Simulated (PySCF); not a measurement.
**Finite-field polarisability of C²⁺ (carbon, charge +2)**

[He] 2s2, closed-shell 1S. Computed with PySCF 2.14 in dyall-av2z, with the non-relativistic Hamiltonian (point nucleus). Frozen: 1s2. Energy changes in a uniform field (μhartree):

| axis | F (au) | HF | MP2 | CCSD | CCSD(T) |
| --- | --- | --- | --- | --- | --- |
| x | 0.0067 | -101.204 | -94.398 | -84.507 | -84.507 |
| x | 0.0134 | -404.813 | -377.605 | -338.069 | -338.069 |

Derive α along x at CCSD(T) from the two fields.

With ΔE = −αF²/2 − γF⁴/24, α = −(16 ΔE(F) − ΔE(2F))/(6F²) = 3.765 bohr³.

And the mean polarisability at each level?

HF 4.509, MP2 4.206, CCSD 3.765, CCSD(T) 3.765 bohr³.

A double-zeta set is small for polarisabilities.
